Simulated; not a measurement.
Values are calculated unless marked as measured or tabulated.
Ir, 77 electrons, occupied as [Xe] 4f14 5d7 6s2.

Code: a radial shooting solver on a logarithmic mesh with Libxc functionals. Model: scalar-relativistic Kohn-Sham, exchange-only LDA, spin-polarised, spherical densities, finite nucleus; open shells are filled with parallel spins first (spin-orbit coupling, left out, can overturn this in heavy ions); Fermi nuclear charge, rms radius 5.4032 fm.

Energy parts (eV):
part                   energy
total              -484529.13
kinetic             538480.92
electron-nucleus  -1202708.07
Hartree             188621.88
exchange             -8923.87

Orbitals (lengths in bohr, moments of r in powers of bohr; <r^-3> diverges for s and p1/2; r(max) is where P^2 peaks; r(90%) holds 90 % of the orbital's charge):
orbital	occ.	eigenvalue (eV)	<r^2>	r(90%)	<r^-3>	r(max)
1s up	1	-76035.25	0.0004202	0.0318	-	0.01083
1s down	1	-76035.24	0.0004202	0.0318	-	0.01083
2s up	1	-13301.81	0.006426	0.114	-	0.06235
2s down	1	-13301.63	0.006426	0.114	-	0.06235
2p up	3	-11564.18	0.005366	0.108	23020	0.05139
2p down	3	-11564.04	0.005366	0.108	23020	0.05139
3s up	1	-3109.465	0.04156	0.280	-	0.1758
3s down	1	-3109.380	0.04156	0.280	-	0.1758
3p up	3	-2601.139	0.04249	0.286	5212	0.1746
3p down	3	-2601.049	0.04249	0.286	5212	0.1746
3d up	5	-2039.472	0.03519	0.269	657.2	0.1421
3d down	5	-2039.341	0.03519	0.269	657.2	0.1421
4s up	1	-661.3802	0.2026	0.608	-	0.3974
4s down	1	-661.1955	0.2026	0.608	-	0.3974
4p up	3	-494.5335	0.2312	0.655	1239	0.4176
4p down	3	-494.3453	0.2311	0.655	1239	0.4176
4d up	5	-289.2940	0.2653	0.716	135.4	0.4263
4d down	5	-289.0649	0.2651	0.716	135.4	0.4263
4f up	7	-61.0748	0.3531	0.872	24.95	0.3944
4f down	7	-60.7085	0.3500	0.867	25.05	0.3943
5s up	1	-97.4964	1.076	1.40	-	0.8910
5s down	1	-95.9918	1.068	1.40	-	0.8887
5p up	3	-54.3894	1.462	1.65	198.5	1.004
5p down	3	-52.5278	1.450	1.65	201.6	1.000
5d up	5	-7.0233	3.531	2.70	10.75	1.306
5d down	2	-4.9842	3.846	2.85	10.48	1.301
6s up	1	-6.0627	9.392	4.28	-	2.375
6s down	1	-4.9335	10.67	4.60	-	2.456
6p up	0	-0.7809	27.34	7.60	8.425	3.442
6p down	0	-0.4924	37.58	9.00	5.505	3.870

The highest occupied level is 6s down at -4.934 eV. The electron density at the nucleus is 1.94e+06 e/bohr^3 (large components only). Summed over all electrons, <r^2> = 66.39 bohr^2, which gives a Langevin (diamagnetic) susceptibility term of -52.6 x 10^-6 cm^3/mol. Spin moment in Bohr magnetons: 3. The density falls to 0.001 e/bohr^3 at r = 4.57 bohr. For comparison, the ionisation energy in NIST's Atomic Spectra Database is 8.967 eV (measured). In exact Kohn-Sham theory the highest level is minus the ionisation energy, but local and semilocal functionals leave it too shallow, through self-interaction and a potential that decays too fast; potentials with the right tail come closer.

Time and hardware: the calculation behind this needed 0.39 s (wall time) on one thread (processor not recorded).
